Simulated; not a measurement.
The numbers below are computed, except where a source is named.
The berkelium ion Bk2+ inside a hard spherical wall (all orbitals vanish at R), configuration held at [Rn] 5f9 and not refilled when levels cross. Level of theory: scalar-relativistic Kohn-Sham, PBE, spin-polarised, spherical densities, point nucleus; open shells are filled with parallel spins first (spin-orbit coupling, left out, can overturn this in heavy ions) (a radial shooting solver on a logarithmic mesh with Libxc functionals). Eigenvalues in eV for spin up, with the zero of energy where the potential of the charges vanishes at infinity; a dash marks a level that is unbound or too diffuse for the functional's potential to be trusted. A positive occupied level is held by the wall or, in an anion where self-interaction has pushed it up, behind a barrier. The pressure on the wall is -dE/dV.

| R (bohr) | E (hartree) | kinetic (hartree) | e(5d) | e(6s) | e(6p) | e(5f) | e(7s, empty) | e(6d, empty) | pressure (GPa) |
|---|---|---|---|---|---|---|---|---|---|
| free | -32076.8887 | 38746.882 | -136.50 | -69.708 | -38.624 | -18.739 | -15.394 | -13.487 | 0 |
| 15 | -32076.8887 | 38746.882 | -136.50 | -69.708 | -38.624 | -18.739 | -15.394 | -13.487 | < 0.0001 |
| 8 | -32076.8887 | 38746.882 | -136.50 | -69.707 | -38.623 | -18.738 | -15.367 | -13.475 | 0.00127 |
| 6 | -32076.8877 | 38746.891 | -136.44 | -69.659 | -38.582 | -18.686 | -14.872 | -13.263 | 0.132 |
| 5 | -32076.8805 | 38746.957 | -136.18 | -69.449 | -38.398 | -18.451 | -13.332 | -12.591 | 1.70 |
| 4 | -32076.8084 | 38747.531 | -134.78 | -68.331 | -37.335 | -17.173 | -7.371 | -9.897 | 27.5 |
| 3.5 | -32076.6248 | 38748.817 | -132.50 | -66.540 | -35.462 | -15.079 | 0.871 | -6.072 | 121 |
| 3 | -32075.9902 | 38752.705 | -127.24 | -62.395 | -30.666 | -10.189 | 18.950 | 2.487 | 581 |
| 2 | -32064.4550 | 38806.569 | -88.098 | -22.872 | 21.533 | 29.858 | 171.40 | 80.006 | 20600 |
| 1.5 | -32019.3305 | 38984.533 | -15.832 | 91.338 | 169.35 | 114.21 | 506.53 | 267.03 | 200000 |

Cost: 10 timed runs behind this took 0.24 to 0.31 s of wall time each (median 0.29 s), on one thread (processor not recorded).
